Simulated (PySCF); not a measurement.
Identify the unknown among the candidates.

All candidates are C8H5NO.

* UV, strongest line: among the 8 lowest singlet transitions: S3 at 4.69 eV (265 nm, f = 0.287) [TDDFT PBE0/def2-SVPD]
* Triplet: lowest triplet excitation (Tamm–Dancoff): 3.11 eV [TDA PBE0/def2-SVPD]
* UV, first state: lowest singlet excitation: 3.66 eV (338 nm, f = 0.000) [TDDFT PBE0/def2-SVPD]
* Rotational structure: rotational constants A, B, C: 2.950, 0.994, 0.744 GHz [GFN2-xTB]
* Dipole: 5.04 D [PBE0/def2-SVPD]
* Polarisability: 98.4 au [PBE0/def2-SVPD]

Gas-phase values; electronic properties from PySCF, density fitting. Levels stand in brackets. Isolated species at its GFN2-xTB geometry (one conformer only).

Question: Which candidate is it?
A. `N#CC(=O)c1ccccc1`
B. `N#Cc1cccc(C=O)c1`
C. `N#Cc1ccc(C=O)cc1`

Answer: A. It is `N#CC(=O)c1ccccc1`. Numbering: `[N:1]#[C:2][C:3](=[O:4])[c:5]1[cH:6][cH:7][cH:8][cH:9][cH:10]1`. Its formula, C8H5NO, gives 7 degrees of unsaturation: 1 ring and 6 π bonds in the structure found (Kekulé form). S1 is mainly HOMO−2→LUMO (weight 0.97); the largest Löwdin shares of the orbital it empties are 0.65 on the ketone oxygen, 0.11 on the acyl cyanide carbonyl carbon, 0.08 on the substituted aromatic carbon and 0.07 on the nitrile carbon, of the orbital it fills 0.24 on the ketone oxygen, 0.23 on the acyl cyanide carbonyl carbon, 0.10 on the nitrile nitrogen and 0.08 on an aromatic CH carbon. The optimised geometry has point group Cs and is an asymmetric top.

The others, at the same levels:
- `N#Cc1ccc(C=O)cc1` fails: its computed lowest singlet excitation is 3.51 eV (354 nm, f = 0.000) (against 3.66 eV), static isotropic polarisability is 102.7 au (against 98.4 au) and rotational constant A is 5.086 GHz (against 2.950 GHz).
- `N#Cc1cccc(C=O)c1` fails: its computed strongest line among the 8 lowest singlet transitions is S5 at 5.91 eV (210 nm, f = 0.420) (against S3 at 4.69 eV), static isotropic polarisability is 100.3 au (against 98.4 au) and rotational constant A is 2.312 GHz (against 2.950 GHz).

Each candidate is one conformer, not necessarily the lowest. Dipoles, sizes and rotational constants follow the conformer. The torsions of the flexible species, by atom-mapped SMILES:
- `[N:1]#[C:2][C:3](=[O:4])[c:5]1[cH:6][cH:7][cH:8][cH:9][cH:10]1`: C2–C3–C5–C6 180°
- `[N:1]#[C:2][c:3]1[cH:4][cH:5][c:6]([CH:7]=[O:8])[cH:9][cH:10]1`: C5–C6–C7–O8 0°
- `[N:1]#[C:2][c:3]1[cH:4][cH:5][cH:6][c:7]([CH:8]=[O:9])[cH:10]1`: C6–C7–C8–O9 180°

Timing: 3 timed runs behind this (TDDFT PBE0/def2-SVPD; inputs of 15 atoms) took 62 to 88 s of wall time each, on one thread of Arm Neoverse N1 or Arm Neoverse V1 (where recorded). Some hosts were shared with other jobs.
